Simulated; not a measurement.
Reactions of C$_{7}$H$_{16}$O, SMILES `CCCC(O)CCC`.

Computed with an electronic-structure code on PBE0-D4/def2-TZVP structures; ΔE is electronic, products minus reactants. CCSD(T)/CBS is the MP2 limit (def2-TZVPP, def2-QZVPP) plus CCSD(T) − MP2 in def2-TZVPP, frozen cores. This one scheme is used for every species. Functionals use def2-TZVPP. def2 core potentials past Kr. For Te outer-core shells are correlated without core-valence functions, which leaves a few kJ/mol of doubt a bond. Each species was taken in one conformer, which may not be the lowest.

```json
{"reaction": "`CCCC(O)CCC` + `OC(F)F` → `CCOC(F)F` + `CCCC(C)O`", "ωB97X-V (kJ/mol)": "33", "HF/CBS(def2) (kJ/mol)": "20", "CCSD(T)/def2-SVP (kJ/mol)": "39", "RPA@PBE/def2-TZVPP (kJ/mol)": "33"}
{"reaction": "`CCCC(O)CCC` + `NCF` → `CCNCF` + `CCCC(C)O`", "ωB97X-V (kJ/mol)": "21", "HF/CBS(def2) (kJ/mol)": "17", "CCSD(T)/def2-SVP (kJ/mol)": "22", "RPA@PBE/def2-TZVPP (kJ/mol)": "22"}
{"reaction": "`CCCC(O)CCC` + `[SiH3][TeH]` → `CC[Te][SiH3]` + `CCCC(C)O`", "ωB97X-V (kJ/mol)": "0", "HF/CBS(def2) (kJ/mol)": "0", "CCSD(T)/def2-SVP (kJ/mol)": "16", "RPA@PBE/def2-TZVPP (kJ/mol)": "-3"}
{"reaction": "`CCCC(O)CCC` + H–F → `CCCF` + `CCCCO`", "ωB97X-V (kJ/mol)": "39", "HF/CBS(def2) (kJ/mol)": "13", "CCSD(T)/def2-SVP (kJ/mol)": "45", "RPA@PBE/def2-TZVPP (kJ/mol)": "45"}
{"reaction": "`CCCC(O)CCC` + CH₃SH → `CCCSC` + `CCCCO`", "ωB97X-V (kJ/mol)": "12", "HF/CBS(def2) (kJ/mol)": "10", "CCSD(T)/def2-SVP (kJ/mol)": "25", "RPA@PBE/def2-TZVPP (kJ/mol)": "17"}
{"reaction": "`CCCC(O)CCC` + `OCF` → `CCOCF` + `CCCC(C)O`", "ωB97X-V (kJ/mol)": "22", "HF/CBS(def2) (kJ/mol)": "11", "CCSD(T)/def2-SVP (kJ/mol)": "25", "RPA@PBE/def2-TZVPP (kJ/mol)": "24"}
{"reaction": "`CCCC(O)CCC` + NH₃ → `CCCN` + `CCCCO`", "ωB97X-V (kJ/mol)": "44", "HF/CBS(def2) (kJ/mol)": "26", "CCSD(T)/def2-SVP (kJ/mol)": "44", "RPA@PBE/def2-TZVPP (kJ/mol)": "45"}
```

Give the CCSD(T)/CBS values in the same order. (Best estimate.)

Computed: 37, 23, -10, 55, 12, 27, 50 kJ/mol.

Largest T1 diagnostic: 0.012, for `OC(F)F`.

Wall-clock times of runs on species here (2 to 24 atoms): PBE0-D4/def2-TZVPP single point (17 runs), 0.15 to 6 s each on 2 to 4 threads, plus one NVIDIA H100 GPU for 2 of the runs; wB97X-V/def2-TZVPP single point (17 runs), 0.4 to 16 s each on 2 to 4 threads, plus one NVIDIA H100 GPU for 2 of the runs; MP2/def2-QZVPP single point (14 runs), 4.3 to 47 s each on 2 to 4 threads, plus one NVIDIA H100 GPU for 2 of the runs; PBE0-D4/def2-TZVP vibrational analysis (15 runs), 1.2 s to 5.2 min each on 2 to 4 threads. They ran on various AMD EPYC, Arm Neoverse and Intel Xeon processors (where recorded). Some hosts and some GPUs were shared, and the program was a development build.
